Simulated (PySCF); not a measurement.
Computed XPS line lists of a few unrelated compounds.

Theory: delta-SCF UKS SCAN, pcX-2 on the ionised atom, pcseg-1 elsewhere, spin-free X2C in PySCF 2.14.0. Geometries: PBE0-D3(BJ)/def2-SVP; isolated species, one conformer each.

Line lists (1s up to Mg, 2p3/2 beyond, nothing for Se; areas count atoms within a level, one atom standing for each set equivalent by bonding):
1. C 1s: 290.57 (area 2), 291.06 (area 2) eV
2. C 1s: 290.92 (area 1), 290.95 (area 1), 291.23 (area 2), 291.88 (area 1) eV; N 1s: 403.92 eV
3. C 1s: 289.56 (area 1), 290.25 (area 1), 291.69 (area 1) eV; Si 2p3/2: 106.36 (area 1), 106.57 (area 1) eV

Structures:
A. `[H]/N=C/[C@]12C[C@H]1C2`
B. `C1=CC[Se]C1`
C. `CC#C[SiH2][SiH3]`

Match each list to its structure.

- 1 = B: no other candidate has this set of levels. C 1s: 290.57 alkene CH carbon (×2), 291.06 sp3 carbon bound to selenium (×2).
- 2 = A: no other candidate has this set of levels. C 1s: 290.92 sp3 carbon at a ring junction, 290.95 sp3 carbon at a ring junction, 291.23 three-membered-ring carbon (×2), 291.88 imine carbon; N 1s: 403.92 imine nitrogen.
- 3 = C: no other candidate has this set of levels. C 1s: 289.56 alkyne carbon, 290.25 alkyne carbon, 291.69 propargylic carbon; Si 2p3/2: 106.36 SiH3 silicon, 106.57 SiH2 silicon.

Spin–orbit coupling isn't in the SCF: each 2p doublet comes from a relaxed spin-free hole plus a matrix of the shell (mean-field spin–orbit coupling and the ground-state 2p splitting), with 2p3/2 averaged over its two sublevels. 2 of these hole states are spin-contaminated (⟨S²⟩ up to 0.87, against 0.75; counted from 0.85) and less certain.

Run times: 3 timed runs behind this (inputs of 11 to 13 atoms) took 22 to 63 s of wall time each, on one thread of Arm Neoverse N1 (where recorded). Some hosts were shared with other jobs.
